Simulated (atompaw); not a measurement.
# At (Z = 85): one change to a PAW (atompaw) potential, before and after

atompaw 4.2.0.5 input, output lines left out:

```
At 85
LDA-PW loggrid 2001 logderivrange -10 5 376
6 6 5 4 0 0
6 1 5
0 0 0
c
c
c
c
c
v
c
c
c
v
v
c
c
v
c
2
1.95 1.70 1.85 1.20
y
0.7
n
n
y
1.85
n
custom rrkj vanderbiltortho sinc
3 -0.5 vpsmatchnc
1.95
1.95
1.60
1.95
1.95
1.95
```

All-electron outer shells of the reference configuration (LDA (PW92), non-relativistic, ld1.x):

```csv
shell,level (eV),outermost node (bohr),outermost maximum (bohr)
4f,-219.41,–,0.32
5s,-148.39,0.48,0.82
5p,-109.58,0.48,0.86
5d,-44.72,0.49,0.96
6s,-15.24,1.04,1.93
6p,-6.95,1.12,2.24
```

Change: augmentation sinc compensation charge, radius 1.70 bohr; PAW radius 1.95 bohr; waves and projectors: custom polynom vanderbiltortho.

Cutoffs: the cutoffs (Ry, on a coarse ladder) from which the occupation-weighted sum of valence levels, in a spherical-Bessel basis at the reference potential, stays within 10 and 1 mRy of its value at 400 Ry; they do not see the model core or the augmentation charge, which bear on the density cutoff.

**Question.** What does the change do?

**Answer.** The potential gets harder (45 Ry and 80 Ry → 50 Ry and 90 Ry); both files keep a bound ghost (s); the range in which the p phases agree widens (upper end 0.9 → 3.6).

| quantity | base | changed |
| --- | --- | --- |
| cutoff, loose | 45 Ry | 50 Ry |
| cutoff, tight | 80 Ry | 90 Ry |
| loose cutoff by channel (10 mRy a level) | s 10 Ry, p 30 Ry, d 25 Ry | s 15 Ry, p 30 Ry, d 25 Ry |
| bound ghosts | s | s |
| s: phases at 1.95 bohr within 0.05 rad from the reference energy up to (Ry; the scan ends near 5) | to the end of the scan | to the end of the scan |
| p: phases at 1.95 bohr within 0.05 rad from the reference energy up to (Ry; the scan ends near 5) | 0.9 | 3.6 |
| d: phases at 1.95 bohr within 0.05 rad from the reference energy up to (Ry; the scan ends near 5) | to the end of the scan | to the end of the scan |
| lowest overlap eigenvalue by channel | s 0.36, p 0.48, d 0.74 | s 0.15, p 0.58, d 0.85 |

 A true bound ghost makes a file unfit for plane-wave use even where its test errors are small: the radial tests pick states by their node count and pass the ghost by. The cutoffs see the waves, projectors and local potential, not the compensation charge or the core.

Run times: of two timed runs behind this, the shorter took 0.74 s of wall time and the longer 0.75 s, on one thread (processor not recorded).
